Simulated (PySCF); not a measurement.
Species: C3H8GeSi.
Atom-mapped SMILES: `[CH3:1][GeH2:2][C:3]#[C:4][SiH3:5]` (hydrogens: H6, H7, H8 on C1; H9, H10 on Ge2; H11, H12, H13 on Si5)

Structure used (PBE0-D3(BJ)/def2-SVP), in Å, numbered top down from 1:
```xyz
13
C3H8GeSi angstrom
C      2.6231    0.6345    0.0378
Ge     1.3616   -0.1689    1.2846
C     -0.3632   -0.2383    0.4685
C     -1.4587   -0.2777   -0.0767
Si    -3.1024   -0.3354   -0.8845
H      3.6235    0.6860    0.4910
H      2.2985    1.6508   -0.2258
H      2.6785    0.0326   -0.8801
H      1.7695   -1.6097    1.6393
H      1.2367    0.6628    2.5730
H     -4.1172   -0.8584    0.0762
H     -3.4967    1.0369   -1.3186
H     -3.0448   -1.2298   -2.0777
```

The closed-shell ground state was solved at several levels (PySCF, density fitting, gas phase). Relativistic effects, spin–orbit coupling among them, are left out although an element past zinc is present.

```
            level  basis functions  HOMO (eV)  LUMO (eV)  gap (eV)  dipole (D)
    PBE0/pcSseg-1              156      -7.93      -0.39      7.54        1.09
wB97X-D/def2-SVPD              186      -9.77       1.26     11.03        1.13
```

Question: Estimate the row for PBE/pcSseg-2, a basis of 326 functions; the other rows only guide the guess.

Answer: HOMO -6.75 eV, LUMO -1.35 eV, gap 5.40 eV, dipole 1.20 D.

Question: Over all these levels, which gives the widest orbital gap and which the narrowest?

Answer: wB97X-D/def2-SVPD (range-separated hybrid) has the widest, 11.03 eV, and PBE/pcSseg-2 (GGA) the narrowest, 5.40 eV. Functional and basis both differ between the two, so the spread mixes both effects.

Question: How far do the dipole and the HOMO energy spread over the levels?

Answer: The dipole runs from 1.09 to 1.20 D (mean 1.14 D) and the HOMO from -9.77 to -6.75 eV.

Wall-clock times with 13 atoms in the input: PBE0/pcSseg-1 NMR shielding, 24 s; PBE/pcSseg-2 NMR shielding, 65 s; TDDFT wB97X-D/def2-SVPD, 86 s. They ran on one thread of Arm Neoverse V1. This isn't a like-for-like benchmark. The hosts were shared with other jobs, which can slow a run.
